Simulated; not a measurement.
Values are calculated unless marked as measured or tabulated.
Ionisation ladder of carbon, from C to C5+. Each ion is in the ground configuration listed by NIST, and IE = E(next ion) - E(this ion), with E = 0 for the bare nucleus. Code: a radial shooting solver on a logarithmic mesh with Libxc functionals. Model: non-relativistic Kohn-Sham, r2SCAN, spin-polarised, spherical densities, point nucleus; open shells are filled with parallel spins first; meta-GGA in the generalised Kohn-Sham scheme.

| species | configuration | E (hartree) | IE, Delta-SCF (eV) | -e(HOMO) (eV) | HOMO | IE, NIST (eV) | kind | error (eV) |
|---|---|---|---|---|---|---|---|---|
| C | [He] 2s2 2p2 | -37.81726 | 11.868 | 6.386 | 2p up | 11.260 | exp. | +0.608 |
| C+ | [He] 2s2 2p1 | -37.38111 | 24.322 | 17.767 | 2p up | 24.383 | exp. | -0.061 |
| C2+ | [He] 2s2 | -36.48730 | 46.621 | 40.668 | 2s | 47.888 | exp. | -1.267 |
| C3+ | [He] 2s1 | -34.77401 | 64.367 | 58.045 | 2s up | 64.494 | exp. | -0.127 |
| C4+ | [He] | -32.40858 | 392.07 | 361.37 | 1s | 392.09 | theory | 0.0 |
| C5+ | 1s1 | -18.00015 | 489.81 | 456.08 | 1s up | 489.99 | theory | -0.2 |

Reference values: NIST Atomic Spectra Database (exp. = measured, semi-emp. = semi-empirical, theory = theoretical value adopted there). The ionisation energy per charge of the ion left behind rises most, in proportion, at C4+ ([He]), from 16.092 to 78.415 eV. Against the entries that are not theoretical the mean signed error is +0.6 % and the largest +5.4 %. Open shells are spherical and high-spin; term and fine-structure splittings are not resolved.

Cost: 6 timed runs behind this took 0.03 to 3.5 s of wall time each (median 0.06 s), on one thread (processor not recorded).
